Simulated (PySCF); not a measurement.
# How methods differ on the ionisation energy of Rf⁸⁹⁺

Rf⁸⁹⁺ [Ne] 3s2 3p3 (4S) → Rf⁹⁰⁺ [Ne] 3s2 3p2 (3P), as a difference of total energies. Calculation: PySCF 2.14, in an even-tempered Gaussian basis (16 s from 36 bohr⁻², ratio 2.5; 13 p from 47 bohr⁻², ratio 2.5; 4 d from 180 bohr⁻², ratio 2.7; 4 f from 260 bohr⁻², ratio 2.7); scalar relativity by spin-free X2C-1e. Correlated levels: outer shells: 1s2 frozen; virtual orbitals above 40 to 60 times the deepest correlated orbital energy dropped. The calculations carry no spin-orbit coupling.

```json
{"method": "UHF", "ionisation energy (eV)": "14165.8"}
{"method": "LDA", "ionisation energy (eV)": "14163.0"}
{"method": "PBE", "ionisation energy (eV)": "14165.5"}
{"method": "PBE0", "ionisation energy (eV)": "14166.0"}
{"method": "r2SCAN", "ionisation energy (eV)": "14168.4"}
{"method": "revPBE", "ionisation energy (eV)": "14165.5"}
{"method": "r2SCAN0", "ionisation energy (eV)": "14168.1"}
{"method": "MP2 (outer shells)", "ionisation energy (eV)": "14166.7"}
{"method": "SCS-MP2 (outer shells)", "ionisation energy (eV)": "14166.4"}
```

Spin-orbit coupling is strong in these open shells (close to jj coupling). The scalar numbers leave it out and a first-order estimate fails, so it can dominate the gap to the real levels.

The ground level that NIST lists for one species does not belong to the high-spin term computed here, so part of any gap is the choice of state.

Breit and QED terms and the two-electron picture change are absent.

For comparison: 13600 ± 300 eV (theoretical estimate listed by NIST; NIST Atomic Spectra Database, ionization energies).
